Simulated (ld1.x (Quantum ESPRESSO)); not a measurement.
## PBE TM dataset for uranium, fully relativistic all-electron reference.

Input for ld1.x (Quantum ESPRESSO) 7.5:

```
&input
   title='U', zed=92., rel=2, dft='PBE', iswitch=3,
   config='[Rn] 5f3 6d1 7s0 7p0', rel_dist='average',
   nld=7, rlderiv=3.65, eminld=-6.0, emaxld=5.0, deld=0.02
 /
 &inputp
   pseudotype=2, tm=.true., lloc=2,
   nlcc=.true., rcore=1.45,
   file_pseudopw='U.UPF', file_wfcaegen='ae.wfc', file_wfcncgen='nc.wfc', file_beta='beta', file_chi='chi'
 /
4
6S  1  0   2.00   0.00  1.80  1.80  0.0
6P  2  1   6.00   0.00  2.95  2.95  0.0
5F  4  3   3.00   0.00  1.90  1.90  0.0
6D  3  2   1.00   0.00  3.35  3.35  0.0
 &test
   configts(1)='5f3 6s2 6p6 6d1 7s0 7p0'
 /
```

Command:

```bash
ld1.x < U.in > U.out
```

Output (shortened: banner, matrices, multipoles, cross overlaps and the repeated all-electron block are left out):

```
Program LD1 v.7.5
     --------------------------- All-electron run ----------------------------

     U
     dirac relativistic calculation

     atomic number is 92.00
     dft =PBE   lsd =0 sic =0 latt =0  beta=0.20 tr2=1.0E-14
     Exchange-correlation= PBE
                           (   1   4   3   4   0   0   0)
     mesh =1291 r(mesh) =  99.80432 a.u. xmin = -7.00 dx = 0.01250
     1 Ry =  13.60569312 eV, c = 137.03599908

     n l j   nl                  e(Ry)          e(Ha)          e(eV)
     Spin orbit split results
     1 0 0.5 1S 1( 2.00)     -8514.7028     -4257.3514   -115848.4331
     2 0 0.5 2S 1( 2.00)     -1590.8894      -795.4447    -21645.1529
     2 1 0.5 2P 1( 2.00)     -1533.6226      -766.8113    -20865.9984
     2 1 1.5 2P 1( 4.00)     -1252.1333      -626.0666    -17036.1409
     3 0 0.5 3S 1( 2.00)      -402.2677      -201.1339     -5473.1310
     3 1 0.5 3P 1( 2.00)      -376.3394      -188.1697     -5120.3580
     3 1 1.5 3P 1( 4.00)      -311.4778      -155.7389     -4237.8708
     4 0 0.5 4S 1( 2.00)      -103.2026       -51.6013     -1404.1423
     4 1 0.5 4P 1( 2.00)       -91.5391       -45.7696     -1245.4532
     4 1 1.5 4P 1( 4.00)       -74.6307       -37.3154     -1015.4026
     3 2 1.5 3D 1( 4.00)      -270.6115      -135.3058     -3681.8576
     3 2 2.5 3D 1( 6.00)      -257.4612      -128.7306     -3502.9384
     5 0 0.5 5S 1( 2.00)       -23.6539       -11.8269      -321.8276
     5 1 0.5 5P 1( 2.00)       -19.1365        -9.5683      -260.3654
     5 1 1.5 5P 1( 4.00)       -15.1415        -7.5708      -206.0109
     4 2 1.5 4D 1( 4.00)       -56.1124       -28.0562      -763.4479
     4 2 2.5 4D 1( 6.00)       -53.0049       -26.5024      -721.1684
     6 0 0.5 6S 1( 2.00)        -4.4586        -2.2293       -60.6625
     5 2 1.5 5D 1( 4.00)        -8.5483        -4.2742      -116.3057
     5 2 2.5 5D 1( 6.00)        -7.9563        -3.9781      -108.2509
     4 3 2.5 4F 1( 6.00)       -28.6751       -14.3375      -390.1441
     4 3 3.5 4F 1( 8.00)       -27.8657       -13.9328      -379.1315
     6 1 0.5 6P 1( 2.00)        -3.1563        -1.5782       -42.9438
     6 1 1.5 6P 1( 4.00)        -2.4998        -1.2499       -34.0113
     5 3 2.5 5F 1( 1.29)        -1.2243        -0.6122       -16.6578
     5 3 3.5 5F 1( 1.71)        -1.1619        -0.5810       -15.8089
     6 2 1.5 6D 1( 0.40)        -1.0708        -0.5354       -14.5687
     6 2 2.5 6D 1( 0.60)        -1.0207        -0.5103       -13.8870
     7 0 0.5 7S 1( 0.00)        -1.0946        -0.5473       -14.8935
     7 1 0.5 7P 1( 0.00)        -0.8150        -0.4075       -11.0883
     7 1 1.5 7P 1( 0.00)        -0.7203        -0.3602        -9.8004
     Averaged results
     1 0     1S 1( 2.00)     -8514.7028     -4257.3514   -115848.4331
     2 0     2S 1( 2.00)     -1590.8894      -795.4447    -21645.1529
     2 1     2P 1( 6.00)     -1345.9630      -672.9815    -18312.7601
     3 0     3S 1( 2.00)      -402.2677      -201.1339     -5473.1310
     3 1     3P 1( 6.00)      -333.0983      -166.5491     -4532.0332
     4 0     4S 1( 2.00)      -103.2026       -51.6013     -1404.1423
     4 1     4P 1( 6.00)       -80.2669       -40.1334     -1092.0862
     3 2     3D 1(10.00)      -262.7214      -131.3607     -3574.5061
     5 0     5S 1( 2.00)       -23.6539       -11.8269      -321.8276
     5 1     5P 1( 6.00)       -16.4732        -8.2366      -224.1290
     4 2     4D 1(10.00)       -54.2479       -27.1239      -738.0802
     6 0     6S 1( 2.00)        -4.4586        -2.2293       -60.6625
     5 2     5D 1(10.00)        -8.1931        -4.0966      -111.4728
     4 3     4F 1(14.00)       -28.2125       -14.1063      -383.8512
     6 1     6P 1( 6.00)        -2.7186        -1.3593       -36.9888
     5 3     5F 1( 3.00)        -1.1887        -0.5943       -16.1727
     6 2     6D 1( 1.00)        -1.0407        -0.5204       -14.1597
     7 0     7S 1( 0.00)        -1.0946        -0.5473       -14.8935
     7 1     7P 1( 0.00)        -0.7519        -0.3759       -10.2297

     final scf error:  4.1E-15 reached in  34 iterations

     Etot =  -56164.384964 Ry,  -28082.192482 Ha, -764155.386269 eV

     Ekin =   68933.590574 Ry,   34466.795287 Ha,  937889.279216 eV
     Encl = -145000.602391 Ry,  -72500.301195 Ha,-1972833.698777 eV
     Eh   =   20859.359971 Ry,   10429.679985 Ha,  283806.050502 eV
     Exc  =    -956.733118 Ry,    -478.366559 Ha,  -13017.017210 eV

     normalization and overlap integrals

     s(1S/1S) =  1.000000  <r> =   0.0136  <r2> =    0.0003  r(max) =   0.0082
     s(2S/2S) =  1.000000  <r> =   0.0565  <r2> =    0.0039  r(max) =   0.0481
     s(2P/2P) =  1.000000  <r> =   0.0458  <r2> =    0.0027  r(max) =   0.0352
     s(2P/2P) =  1.000000  <r> =   0.0560  <r2> =    0.0038  r(max) =   0.0435
     s(3S/3S) =  1.000000  <r> =   0.1471  <r2> =    0.0249  r(max) =   0.1375
     s(3P/3P) =  1.000000  <r> =   0.1382  <r2> =    0.0224  r(max) =   0.1275
     s(3P/3P) =  1.000000  <r> =   0.1566  <r2> =    0.0285  r(max) =   0.1445
     s(4S/4S) =  1.000000  <r> =   0.3199  <r2> =    0.1157  r(max) =   0.3060
     s(4P/4P) =  1.000000  <r> =   0.3183  <r2> =    0.1155  r(max) =   0.3022
     s(4P/4P) =  1.000000  <r> =   0.3548  <r2> =    0.1430  r(max) =   0.3339
     s(3D/3D) =  1.000000  <r> =   0.1351  <r2> =    0.0214  r(max) =   0.1112
     s(3D/3D) =  1.000000  <r> =   0.1405  <r2> =    0.0230  r(max) =   0.1154
     s(5S/5S) =  1.000000  <r> =   0.6677  <r2> =    0.4984  r(max) =   0.6317
     s(5P/5P) =  1.000000  <r> =   0.6950  <r2> =    0.5424  r(max) =   0.6559
     s(5P/5P) =  1.000000  <r> =   0.7740  <r2> =    0.6724  r(max) =   0.7249
     s(4D/4D) =  1.000000  <r> =   0.3516  <r2> =    0.1425  r(max) =   0.3217
     s(4D/4D) =  1.000000  <r> =   0.3626  <r2> =    0.1513  r(max) =   0.3339
     s(6S/6S) =  1.000000  <r> =   1.4737  <r2> =    2.4246  r(max) =   1.3542
     s(5D/5D) =  1.000000  <r> =   0.8682  <r2> =    0.8562  r(max) =   0.7813
     s(5D/5D) =  1.000000  <r> =   0.8963  <r2> =    0.9127  r(max) =   0.8112
     s(4F/4F) =  1.000000  <r> =   0.3521  <r2> =    0.1453  r(max) =   0.2839
     s(4F/4F) =  1.000000  <r> =   0.3575  <r2> =    0.1496  r(max) =   0.2874
     s(6P/6P) =  1.000000  <r> =   1.6459  <r2> =    3.0408  r(max) =   1.4780
     s(6P/6P) =  1.000000  <r> =   1.8739  <r2> =    3.9423  r(max) =   1.6748
     s(5F/5F) =  1.000000  <r> =   1.4366  <r2> =    2.5414  r(max) =   1.0547
     s(5F/5F) =  1.000000  <r> =   1.4779  <r2> =    2.6987  r(max) =   1.0679
     s(6D/6D) =  1.000000  <r> =   2.6951  <r2> =    8.3178  r(max) =   2.2327
     s(6D/6D) =  1.000000  <r> =   2.8035  <r2> =    8.9945  r(max) =   2.3180
     s(7S/7S) =  1.000000  <r> =   3.5360  <r2> =   13.9112  r(max) =   3.2082
     s(7P/7P) =  1.000000  <r> =   4.1686  <r2> =   19.3420  r(max) =   3.7743
     s(7P/7P) =  1.000000  <r> =   4.6216  <r2> =   23.7287  r(max) =   4.2237

     ------------------------ End of All-electron run ------------------------

     --------------------- Generating NC pseudopotential ---------------------

      Generating local pot.: lloc=2, j= 1.50, matching radius rcloc =   3.3500

      Generating local pot.: lloc=2, j= 2.50, matching radius rcloc =   3.3500

      Computing core charge for nlcc:

       r > 1.46 : true rho core
       r < 1.46 : rho core = a sin(br)/r    a=   4.92  b=   1.91

      Integrated core pseudo-charge :   4.52

     Fully relativistic calculation: |psi|^2

     Wfc 6S LC norm =  0.99970872 SC norm =  0.00029127 missing  0.00000001

     Wfc 6P LC norm =  0.99976792 SC norm =  0.00023206 missing  0.00000002

     Wfc 6P LC norm =  0.99982081 SC norm =  0.00017899 missing  0.00000020

     Wfc 5F LC norm =  0.99970012 SC norm =  0.00029988 missing  0.00000000

     Wfc 5F LC norm =  0.99971424 SC norm =  0.00028545 missing  0.00000031

      Wfc   6S  rcut= 1.783  Using Troullier-Martins method

      Wfc   6P  rcut= 2.939  Using Troullier-Martins method

      Wfc   6P  rcut= 2.939  Using Troullier-Martins method

      Wfc   5F  rcut= 1.922  Using Troullier-Martins method

      Wfc   5F  rcut= 1.922  Using Troullier-Martins method

     ------------------- End of pseudopotential generation -------------------

     Computing logarithmic derivative in   3.65824
     Computing logarithmic derivative in   3.65824
     Computing the partial wave expansion
     R is outside the sphere for l=    0 j= 0.50
     R is outside the sphere for l=    1 j= 0.50
     R is outside the sphere for l=    1 j= 1.50
       no projector for channel:   2
       no projector for channel:   2
     R is outside the sphere for l=    3 j= 2.50
     R is outside the sphere for l=    3 j= 3.50

     ---------------------- Testing the pseudopotential ----------------------

     U
     dirac relativistic calculation

     atomic number is 92.00   valence charge is 14.00
     dft =PBE   lsd =0 sic =0 latt =0  beta=0.20 tr2=1.0E-14
     mesh =1291 r(mesh) =  99.80432 xmin = -7.00 dx = 0.01250

     n l  j  nl             e AE (Ry)       e PS (Ry)    De AE-PS (Ry)
     4 3 2.5 5F   1( 1.29)       -1.22433       -1.22431       -0.00001
     4 3 3.5 5F   1( 1.71)       -1.16193       -1.16194        0.00001
     1 0 0.5 6S   1( 2.00)       -4.45861       -4.45862        0.00001
     2 1 0.5 6P   1( 2.00)       -3.15631       -3.15631       -0.00000
     2 1 1.5 6P   1( 4.00)       -2.49979       -2.49979        0.00000
     3 2 1.5 6D   1( 0.40)       -1.07078       -1.03984       -0.03093  !
     3 2 2.5 6D   1( 0.60)       -1.02068       -1.03984        0.01917  !
     2 0 0.5 7S   1( 0.00)       -1.09465       -1.24259        0.14794  !
     3 1 0.5 7P   1( 0.00)       -0.81498       -0.82714        0.01216  !
     3 1 1.5 7P   1( 0.00)       -0.72031       -0.73724        0.01693  !

     eps = 4.1E-16  iter =  9

     Etot =  -56164.384964 Ry,  -28082.192482 Ha, -764155.386269 eV
     Etotps =  -107.786012 Ry,     -53.893006 Ha,   -1466.503399 eV

     Ekin =      46.152929 Ry,      23.076465 Ha,     627.942592 eV
     Encl =    -182.193382 Ry,     -91.096691 Ha,   -2478.867240 eV
     Ehrt =      75.221163 Ry,      37.610582 Ha,    1023.436065 eV
     Ecxc =     -19.215612 Ry,      -9.607806 Ha,    -261.441724 eV
     (Ecc =      -5.204984 Ry,      -2.602492 Ha,     -70.817414 eV)
     Epseu=     -27.751110 Ry,     -13.875555 Ha,    -377.573092 eV

     ---------------------- End of pseudopotential test ----------------------
```

Generation and configuration tests took about 2.7 s on one core of a shared server CPU.

Transferability test of the new file with ld1.x, input:

```
&input
   title='U', zed=92., rel=2, dft='PBE', iswitch=2,
   config='[Rn] 5f3 6d1 7s0 7p0', rel_dist='average'
 /
 &test
   file_pseudo='U.UPF', nconf=8,
   configts(1)='5f3 6s2 6p6 6d1 7s0 7p0',
   configts(2)='5f3 6s2 6p6 6d1 7s2 7p0',
   configts(3)='5f3 6s2 6p6 6d1 7s1 7p0',
   configts(4)='5f3 6s2 6p6 6d0 7s0 7p0',
   configts(5)='5f3 6s2 6p6 6d0 7s2 7p0',
   configts(6)='5f3 6s1 6p6 6d1 7s2 7p0',
   configts(7)='5f4 6s2 6p6 6d0 7s1 7p0',
   configts(8)='5f3 6s2 6p6 6d1 7s1.5 7p0'
 /
```

```bash
ld1.x < U.test.in > U.test.out
```

Pseudopotential blocks of its output, shortened (energy terms left out; the distinct warnings before each block abridged to one line each):

```
     ---------------------- Testing the pseudopotential ----------------------

     n l  j  nl             e AE (Ry)       e PS (Ry)    De AE-PS (Ry)
     4 3 2.5 5F   1( 1.29)       -1.22433       -1.22431       -0.00001
     4 3 3.5 5F   1( 1.71)       -1.16193       -1.16194        0.00001
     1 0 0.5 6S   1( 2.00)       -4.45861       -4.45862        0.00001
     2 1 0.5 6P   1( 2.00)       -3.15631       -3.15631       -0.00000
     2 1 1.5 6P   1( 4.00)       -2.49979       -2.49979        0.00000
     3 2 1.5 6D   1( 0.40)       -1.07078       -1.03984       -0.03093  !
     3 2 2.5 6D   1( 0.60)       -1.02068       -1.03984        0.01917  !
     2 0 0.5 7S   1( 0.00)       -1.09465       -1.24259        0.14794  !
     3 1 0.5 7P   1( 0.00)       -0.81498       -0.82714        0.01216  !
     3 1 1.5 7P   1( 0.00)       -0.72031       -0.73724        0.01693  !

     eps = 5.3E-16  iter =  9

     Etot =  -56164.384964 Ry,  -28082.192482 Ha, -764155.386268 eV
     Etotps =  -107.786012 Ry,     -53.893006 Ha,   -1466.503400 eV

     ---------------------- End of pseudopotential test ----------------------

          Warning: n=1, l=0 expected 0 nodes, found 1
     Warning: n=2, l=1 expected 0 nodes, found 1
     ---------------------- Testing the pseudopotential ----------------------

     n l  j  nl             e AE (Ry)       e PS (Ry)    De AE-PS (Ry)
     4 3 2.5 5F   1( 1.29)       -0.27175       -0.16200       -0.10975  !
     4 3 3.5 5F   1( 1.71)       -0.21082       -0.10416       -0.10666  !
     1 0 0.5 6S   1( 2.00)       -3.49871       -3.39489       -0.10383  !
     2 1 0.5 6P   1( 2.00)       -2.19756       -2.10040       -0.09716  !
     2 1 1.5 6P   1( 4.00)       -1.54614       -1.46319       -0.08295  !
     3 2 1.5 6D   1( 0.40)       -0.19367       -0.12634       -0.06733  !
     3 2 2.5 6D   1( 0.60)       -0.15761       -0.12634       -0.03127  !
     2 0 0.5 7S   1( 2.00)       -0.31179       -0.34695        0.03516  !
     3 1 0.5 7P   1( 0.00)       -0.11703       -0.09782       -0.01922  !
     3 1 1.5 7P   1( 0.00)       -0.07533       -0.06179       -0.01355  !

     eps = 7.8E-15  iter = 18

     Etot =  -56165.764039 Ry,  -28082.882020 Ha, -764174.149534 eV
     Etotps =  -109.322298 Ry,     -54.661149 Ha,   -1487.405643 eV
     dEtot_ae =      -1.379075 Ry
     dEtot_ps =      -1.536287 Ry,   Delta E=       0.157212 Ry

     ---------------------- End of pseudopotential test ----------------------

          Warning: n=4, l=3 expected 0 nodes, found 1
     ---------------------- Testing the pseudopotential ----------------------

     n l  j  nl             e AE (Ry)       e PS (Ry)    De AE-PS (Ry)
     4 3 2.5 5F   1( 1.29)       -0.71436       -0.63835       -0.07600  !
     4 3 3.5 5F   1( 1.71)       -0.65284       -0.57875       -0.07409  !
     1 0 0.5 6S   1( 2.00)       -3.94413       -3.87288       -0.07125  !
     2 1 0.5 6P   1( 2.00)       -2.64325       -2.57676       -0.06650  !
     2 1 1.5 6P   1( 4.00)       -1.99087       -1.93428       -0.05659  !
     3 2 1.5 6D   1( 0.40)       -0.60464       -0.54446       -0.06018  !
     3 2 2.5 6D   1( 0.60)       -0.56156       -0.54446       -0.01710  !
     2 0 0.5 7S   1( 1.00)       -0.68289       -0.75526        0.07237  !
     3 1 0.5 7P   1( 0.00)       -0.44451       -0.43126       -0.01325  !
     3 1 1.5 7P   1( 0.00)       -0.37623       -0.36734       -0.00889  !

     eps = 9.4E-15  iter = 19

     Etot =  -56165.270474 Ry,  -28082.635237 Ha, -764167.434245 eV
     Etotps =  -108.777484 Ry,     -54.388742 Ha,   -1479.993067 eV
     dEtot_ae =      -0.885510 Ry
     dEtot_ps =      -0.991472 Ry,   Delta E=       0.105962 Ry

     ---------------------- End of pseudopotential test ----------------------

          ---------------------- Testing the pseudopotential ----------------------

     n l  j  nl             e AE (Ry)       e PS (Ry)    De AE-PS (Ry)
     4 3 2.5 5F   1( 1.29)       -1.91190       -1.90835       -0.00355
     4 3 3.5 5F   1( 1.71)       -1.84758       -1.84427       -0.00331
     1 0 0.5 6S   1( 2.00)       -5.15541       -5.15303       -0.00238
     2 1 0.5 6P   1( 2.00)       -3.84344       -3.84111       -0.00232
     2 1 1.5 6P   1( 4.00)       -3.17052       -3.16995       -0.00057
     3 2 1.5 6D   1( 0.00)       -1.66772       -1.63178       -0.03593  !
     3 2 2.5 6D   1( 0.00)       -1.60747       -1.63178        0.02431  !
     2 0 0.5 7S   1( 0.00)       -1.60227       -1.80898        0.20672  !
     3 1 0.5 7P   1( 0.00)       -1.26930       -1.28780        0.01850  !
     3 1 1.5 7P   1( 0.00)       -1.13826       -1.16885        0.03059  !

     eps = 2.9E-15  iter =  8

     Etot =  -56163.053720 Ry,  -28081.526860 Ha, -764137.273767 eV
     Etotps =  -106.455199 Ry,     -53.227600 Ha,   -1448.396771 eV
     dEtot_ae =       1.331244 Ry
     dEtot_ps =       1.330813 Ry,   Delta E=       0.000432 Ry

     ---------------------- End of pseudopotential test ----------------------

          ---------------------- Testing the pseudopotential ----------------------

     n l  j  nl             e AE (Ry)       e PS (Ry)    De AE-PS (Ry)
     4 3 2.5 5F   1( 1.29)       -0.80846       -0.65937       -0.14910  !
     4 3 3.5 5F   1( 1.71)       -0.74618       -0.60084       -0.14534  !
     1 0 0.5 6S   1( 2.00)       -4.04313       -3.90375       -0.13939  !
     2 1 0.5 6P   1( 2.00)       -2.73779       -2.60750       -0.13029  !
     2 1 1.5 6P   1( 4.00)       -2.07832       -1.96861       -0.10971  !
     3 2 1.5 6D   1( 0.00)       -0.66726       -0.57461       -0.09265  !
     3 2 2.5 6D   1( 0.00)       -0.62124       -0.57461       -0.04662  !
     2 0 0.5 7S   1( 2.00)       -0.72839       -0.77138        0.04299  !
     3 1 0.5 7P   1( 0.00)       -0.47890       -0.44659       -0.03231  !
     3 1 1.5 7P   1( 0.00)       -0.40393       -0.37937       -0.02456  !

     eps = 7.2E-15  iter = 15

     Etot =  -56165.367012 Ry,  -28082.683506 Ha, -764168.747705 eV
     Etotps =  -108.981228 Ry,     -54.490614 Ha,   -1482.765150 eV
     dEtot_ae =      -0.982048 Ry
     dEtot_ps =      -1.195217 Ry,   Delta E=       0.213169 Ry

     ---------------------- End of pseudopotential test ----------------------

          ---------------------- Testing the pseudopotential ----------------------

     n l  j  nl             e AE (Ry)       e PS (Ry)    De AE-PS (Ry)
     4 3 2.5 5F   1( 1.29)       -1.03296       -0.83989       -0.19308  !
     4 3 3.5 5F   1( 1.71)       -0.96616       -0.77734       -0.18882  !
     1 0 0.5 6S   1( 1.00)       -4.25519       -4.07987       -0.17531  !
     2 1 0.5 6P   1( 2.00)       -2.92693       -2.76867       -0.15827  !
     2 1 1.5 6P   1( 4.00)       -2.23898       -2.10528       -0.13370  !
     3 2 1.5 6D   1( 0.40)       -0.75647       -0.64131       -0.11517  !
     3 2 2.5 6D   1( 0.60)       -0.70299       -0.64131       -0.06168  !
     2 0 0.5 7S   1( 2.00)       -0.77242       -0.83782        0.06540  !
     3 1 0.5 7P   1( 0.00)       -0.50469       -0.46863       -0.03607  !
     3 1 1.5 7P   1( 0.00)       -0.42173       -0.39651       -0.02522  !

     eps = 4.7E-15  iter = 18

     Etot =  -56161.898970 Ry,  -28080.949485 Ha, -764121.562589 eV
     Etotps =  -105.596531 Ry,     -52.798265 Ha,   -1436.713994 eV
     dEtot_ae =       2.485995 Ry
     dEtot_ps =       2.189481 Ry,   Delta E=       0.296514 Ry

     ---------------------- End of pseudopotential test ----------------------

          ---------------------- Testing the pseudopotential ----------------------

     n l  j  nl             e AE (Ry)       e PS (Ry)    De AE-PS (Ry)
     4 3 2.5 5F   1( 1.71)       -0.51017       -0.46130       -0.04887  !
     4 3 3.5 5F   1( 2.29)       -0.45471       -0.40729       -0.04742  !
     1 0 0.5 6S   1( 2.00)       -3.74778       -3.69979       -0.04799  !
     2 1 0.5 6P   1( 2.00)       -2.47087       -2.41991       -0.05096  !
     2 1 1.5 6P   1( 4.00)       -1.84695       -1.80525       -0.04171  !
     3 2 1.5 6D   1( 0.00)       -0.53054       -0.48639       -0.04415  !
     3 2 2.5 6D   1( 0.00)       -0.49389       -0.48639       -0.00751  !
     2 0 0.5 7S   1( 1.00)       -0.64028       -0.69052        0.05025  !
     3 1 0.5 7P   1( 0.00)       -0.41735       -0.40669       -0.01066  !
     3 1 1.5 7P   1( 0.00)       -0.35576       -0.34754       -0.00822  !

     eps = 6.4E-15  iter = 17

     Etot =  -56165.303088 Ry,  -28082.651544 Ha, -764167.877980 eV
     Etotps =  -108.777522 Ry,     -54.388761 Ha,   -1479.993584 eV
     dEtot_ae =      -0.918124 Ry
     dEtot_ps =      -0.991510 Ry,   Delta E=       0.073386 Ry

     ---------------------- End of pseudopotential test ----------------------

          ---------------------- Testing the pseudopotential ----------------------

     n l  j  nl             e AE (Ry)       e PS (Ry)    De AE-PS (Ry)
     4 3 2.5 5F   1( 1.29)       -0.48346       -0.38645       -0.09702  !
     4 3 3.5 5F   1( 1.71)       -0.42228       -0.32782       -0.09446  !
     1 0 0.5 6S   1( 2.00)       -3.71158       -3.62009       -0.09149  !
     2 1 0.5 6P   1( 2.00)       -2.41072       -2.32521       -0.08551  !
     2 1 1.5 6P   1( 4.00)       -1.75915       -1.68621       -0.07295  !
     3 2 1.5 6D   1( 0.40)       -0.39125       -0.32496       -0.06629  !
     3 2 2.5 6D   1( 0.60)       -0.35166       -0.32496       -0.02670  !
     2 0 0.5 7S   1( 1.50)       -0.49170       -0.54172        0.05002  !
     3 1 0.5 7P   1( 0.00)       -0.27455       -0.25600       -0.01855  !
     3 1 1.5 7P   1( 0.00)       -0.21914       -0.20541       -0.01373  !

     eps = 4.0E-15  iter = 17

     Etot =  -56165.563704 Ry,  -28082.781852 Ha, -764171.423839 eV
     Etotps =  -109.100968 Ry,     -54.550484 Ha,   -1484.394294 eV
     dEtot_ae =      -1.178740 Ry
     dEtot_ps =      -1.314956 Ry,   Delta E=       0.136217 Ry

     ---------------------- End of pseudopotential test ----------------------
```
